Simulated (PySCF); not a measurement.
In(H)2(Me)(PH3) (CH8InP), SMILES P.[CH3][InH2] (of its parts, which are bonded in the computed structure), neutral, multiplicity 1.

Coordinates come from a B3LYP-D3(BJ)/def2-SVP optimisation. The structure was generated by enumeration; whether it is a known compound was not checked. The def2 effective core potentials stand for the cores of In; spin–orbit coupling is left out.

Method: TDDFT-PBE/def2-SVPD in PySCF 2.14.0.

Vertical excitations. 

```tsv
state	energy (eV)	λ (nm)	f	main pairs
S1	4.91	252	0.003	HOMO→LUMO 99 %
S2	5.11	243	0.000	HOMO→LUMO+2 97 %
S3	5.14	241	0.026	HOMO→LUMO+1 95 %
S4	5.22	238	0.000	HOMO−1→LUMO 96 %
S5	5.31	234	0.000	HOMO−1→LUMO+1 99 %
S6	5.47	227	0.031	HOMO−1→LUMO+2 93 %
S7	5.63	220	0.001	HOMO→LUMO+3 96 %
S8	5.88	211	0.033	HOMO−1→LUMO+3 100 %
S9	6.41	193	0.077	HOMO→LUMO+4 62 %, HOMO→LUMO+5 30 %
S10	6.57	189	0.204	HOMO→LUMO+5 66 %, HOMO→LUMO+4 22 %
T1	4.73	262	0	HOMO→LUMO 99 %
T2	4.93	251	0	HOMO→LUMO+1 97 %
T3	4.94	251	0	HOMO−1→LUMO 96 %
T4	5.07	244	0	HOMO→LUMO+2 96 %
```
Triplets are in the Tamm–Dancoff approximation, which puts them higher than full response would, so one can lie above its singlet here.
